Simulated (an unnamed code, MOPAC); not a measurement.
(FGeO1.5)8 cube, neutral singlet in the gas phase. The multiplicity was assumed; other spin states weren't computed. The geometry has Oh symmetry (within 0.05 Å) and had no frequency check at the DFT level, so a distortion to lower symmetry isn't ruled out.

Cartesian coordinates (Å):
```xyz
28

Ge     2.3526     0.0000     1.6635
Ge     0.0000     2.3526     1.6635
Ge    -2.3526     0.0000     1.6635
Ge     0.0000    -2.3526     1.6635
Ge     2.3526     0.0000    -1.6635
Ge     0.0000     2.3526    -1.6635
Ge    -2.3526     0.0000    -1.6635
Ge     0.0000    -2.3526    -1.6635
O      1.4614     1.4613     2.0666
O      1.4613    -1.4613     2.0666
O      2.9227     0.0000     0.0000
O     -1.4613     1.4613     2.0666
O      0.0000     2.9227     0.0000
O     -1.4613    -1.4613     2.0666
O     -2.9227     0.0000     0.0000
O      0.0000    -2.9227     0.0000
O      1.4613     1.4613    -2.0666
O      1.4613    -1.4613    -2.0666
O     -1.4613     1.4613    -2.0666
O     -1.4613    -1.4613    -2.0666
F      3.7566     0.0000     2.6563
F      0.0000     3.7566     2.6564
F     -3.7566     0.0000     2.6564
F      0.0000    -3.7566     2.6564
F      3.7566     0.0000    -2.6564
F      0.0000     3.7566    -2.6564
F     -3.7566     0.0000    -2.6563
F      0.0000    -3.7566    -2.6564
```
Charge 0, multiplicity 1.

All levels are single points at this geometry (PBE-D3(BJ)/def2-SVP); Pople sets use spherical d functions. Orbital energies aren't observables, and empty levels follow the basis.

```tsv
level	HOMO (eV)	LUMO (eV)	gap (eV)	dipole (D)	vertical IE, Delta-SCF (eV)
PBE-D3(BJ)/def2-SVP in the unnamed code	-8.71	-4.49	4.22	0.00	10.69
PBE0-D3(BJ)/def2-SVP in the unnamed code	-10.71	-3.72	7.00	0.00	12.10
AM1 in MOPAC	-13.84	-4.11	9.73	0.00	–
PM3 in MOPAC	-10.99	-0.48	10.51	0.00	–
PM6 in MOPAC	-13.09	-3.48	9.61	0.00	–
PM7 in MOPAC	-10.78	-3.10	7.67	0.00	–
```

The unnamed code is an electronic-structure program.
